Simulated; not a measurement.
Reaction (substitution at a C–N bond): `CC[N](C)[AlH2]` + `C[SiH2]N[SiH3]` → `C[SiH2]N(C)[SiH3]` + `CC[NH][AlH2]`

Computed with an electronic-structure code on PBE0-D4/def2-TZVP structures; ΔE is electronic, products minus reactants. CCSD(T)/CBS is the MP2 limit (def2-TZVPP, def2-QZVPP) plus CCSD(T) − MP2 in def2-TZVPP, frozen cores. Each species was taken in one conformer, which may not be the lowest.

| species | HF/def2-QZVPP energy (Eh) |
| --- | --- |
| `CC[N](C)[AlH2]` | -415.88836 |
| `C[SiH2]N[SiH3]` | -675.57131 |
| `C[SiH2]N(C)[SiH3]` | -714.60391 |
| `CC[NH][AlH2]` | -376.85415 |

(1) Work out ΔE.

Largest T1 diagnostic among the species: 0.012.

Results:

(1) ΔE = (-714.60391) + (-376.85415) − (-415.88836) − (-675.57131) = 0.00161 Eh = +1.0 kcal/mol. CCSD(T)/CBS gives +1.8 kcal/mol.

Leaving LDA and LC-ωPBE aside and taking each functional with its dispersion term where it has one, the values, not all of them listed here, spread over 1.2 kcal/mol, from BLYP-D4 to B97M-V. LDA lies +1.2 kcal/mol from PBE without D4. In def2-TZVPP, CCSD(T) changes the Hartree–Fock value by +0.7 kcal/mol (the triples alone add +0.1 kcal/mol) and MP2 changes it by +0.8 kcal/mol. At CCSD(T), def2-SVP lies −0.8 kcal/mol from the extrapolated value and def2-TZVPP −0.0 kcal/mol.

Wall times of runs on species here: CCSD(T)/def2-TZVPP single point (4 runs), 7 s to 10 min each. They ran on 2 to 4 threads of various AMD EPYC, Arm Neoverse and Intel Xeon processors (where recorded), plus one NVIDIA H100 GPU for one of the runs. Some shared hosts and GPUs; development build.
